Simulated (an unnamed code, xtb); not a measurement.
**Two isomers of C5H2ClF**

Structure X: `C#CC1=C(Cl)[C@@H]1F`, a singlet. Structure Y: `C#CC1=C[C@]1(F)Cl`, a singlet. Both are isolated molecules in the gas phase, relaxed with PBE-D3(BJ)/def2-SVP.

Quicker runs give these differences E(Y) − E(X): GFN2-xTB +11.30 kJ/mol; HF/STO-3G −27.19 kJ/mol (at GFN2-xTB geometries); r2SCAN-D4/def2-SVP −3.53 kJ/mol (at GFN2-xTB geometries).

**Question.** Estimate E(Y) − E(X) at the level CCSD(T)/def2-SVP + ΔMP2/def2-TZVPP.

**Answer.** Too close to call at this level: CCSD(T)/def2-SVP + ΔMP2/def2-TZVPP gives E(Y) − E(X) = −1.34 kJ/mol.

How the difference moves with the method:

```tsv
level	geometry	E(Y) − E(X) (kJ/mol)	departure from the last row (kJ/mol)	job, with rough time for the two
GFN2-xTB	GFN2-xTB	+11.30	+12.63	optimisation
HF/STO-3G	GFN2-xTB	−27.19	−25.86	single point, 0.69 s
r2SCAN-D4/def2-SVP	GFN2-xTB	−3.53	−2.20	single point, 7.5 s
PBE-D3(BJ)/def2-SVP	PBE-D3(BJ)/def2-SVP	−0.08	+1.26	optimisation, 38 s
HF/def2-SVP	PBE-D3(BJ)/def2-SVP	−7.72	−6.38	part of the CCSD(T) run
MP2/def2-SVP	PBE-D3(BJ)/def2-SVP	−1.86	−0.53	part of the CCSD(T) run
CCSD(T)/def2-SVP	PBE-D3(BJ)/def2-SVP	−3.35	−2.01	single point
CCSD(T)/def2-SVP + ΔMP2/def2-TZVPP	PBE-D3(BJ)/def2-SVP	−1.34		single point, 86 s
```

As drawn, both hold the same kinds of bond in the same numbers.

The largest departure from CCSD(T)/def2-SVP + ΔMP2/def2-TZVPP is that of HF/STO-3G, 25.86 kJ/mol. The last row adds to CCSD(T) the change of the MP2 difference between the two basis sets, here +2.01 kJ/mol.

With thermal terms from frequencies at re-optimised GFN2-xTB minima (ideal gas, soft modes damped towards free rotors, one conformer each, 298.15 K, 1 atm): the zero-point term adds −2.29 kJ/mol; ΔH is −3.66 and ΔG −2.65 kJ/mol.

The correlated steps freeze 11 core orbitals. Programs: unnamed code, xtb 6.7.1; the last row on 2 threads of Arm Neoverse N1 on a shared host.

Wall-clock times with 9 atoms in the input: unnamed code (10 runs), 0.34 to 28 s each. They ran on 2 threads of Arm Neoverse N1. The machines were shared, so the times are rough. The unnamed code was a development build.
